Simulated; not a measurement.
Computed with an electronic-structure code on PBE0-D4/def2-TZVP structures; ΔE is electronic, products minus reactants. CBS: MP2 limit from def2 TZ/QZ plus the TZ coupled-cluster correction, frozen cores. This one scheme is used for every species. DFT in def2-TZVPP. B3LYP here is the variant with VWN-RPA as its local correlation; programs differ in this. Each species was taken in one conformer, which may not be the lowest.

Reaction (formal exchange of groups at a B–O bond): `[SiH3]BOCS` + `O=CO` → `OB[SiH3]` + `O=COCS`

`[SiH3]BOCS`:

Z-matrix (Å, degrees):
```
Si
B 1 2.023
H 1 1.492 2 109.8
H 1 1.491 2 109.6 3 117.3
H 1 1.488 2 113.3 3 -121.4
O 2 1.347 1 119.2 3 121.5
H 2 1.207 1 122.3 3 -57.9
C 6 1.413 2 121.6 1 178.5
S 8 1.798 6 113.2 2 -97.5
H 8 1.093 6 110.7 2 20.7
H 8 1.089 6 107.6 2 140.6
H 9 1.343 8 96.4 6 -70.0
```

`O=CO`:

```xyz
5

O    -1.004   -0.328   -0.818
C     0.085   -0.063   -0.404
O     0.374    0.230    0.866
H     0.999   -0.022   -1.012
H    -0.454    0.183    1.368
```

`OB[SiH3]`:

```xyz
8

O     0.870    1.208    1.070
B     0.358   -0.008    0.783
Si   -0.557   -0.307   -1.001
H     1.286    1.258    1.936
H     0.456   -0.894    1.595
H    -1.962   -0.755   -0.774
H     0.133   -1.404   -1.740
H    -0.584    0.901   -1.869
```

`O=COCS`:

Z-matrix (Å, degrees):
```
C
S 1 1.783
O 1 1.432 2 110.5
H 1 1.090 2 111.6 3 121.9
H 1 1.091 2 107.1 3 -119.5
H 2 1.343 1 96.7 3 -73.8
C 3 1.334 1 115.0 2 -170.4
O 7 1.196 3 125.7 1 0.1
H 7 1.100 3 109.1 1 -180.0
```

Problem. Is it downhill or uphill in electronic energy at CCSD(T)/CBS, and by how much? (An estimate is asked.)

Solution. The program gave: Nearly level: ΔE = +0.03 eV.

Problem. What do these levels give: r2SCAN-D4, B3LYP-D4, MP2/def2-TZVPP, SCS-MP2/def2-TZVPP, HF/def2-QZVPP, MP2/def2-QZVPP? (Estimate.)

Solution. The calculation gave: r2SCAN-D4 0.04, B3LYP-D4 0.06, MP2/def2-TZVPP 0.03, SCS-MP2/def2-TZVPP 0.03, HF/def2-QZVPP 0.03, MP2/def2-QZVPP 0.03 eV.

Largest T1 diagnostic among the species: 0.016.

Wall times of runs on species here (5 to 12 atoms): PBE0-D4/def2-TZVPP single point (4 runs), 1.6 to 4 s each on 2 to 4 threads; B3LYP-D4/def2-TZVPP single point (4 runs), 2 to 6.5 s each on 2 to 4 threads; MP2/def2-QZVPP single point (3 runs), 11 to 31 s each on 2 to 4 threads; PBE0-D4/def2-TZVP relaxation (4 runs), 11 to 76 s each on 2 to 4 threads; CCSD(T)/def2-TZVPP single point (4 runs), 11 s to 3.6 min each on 2 to 4 threads; CCSD(T)/def2-QZVPP single point, 8 min on 2 threads. They ran on AMD EPYC or Arm Neoverse V1. The hosts were shared, so the times are rough. The program was a development build.
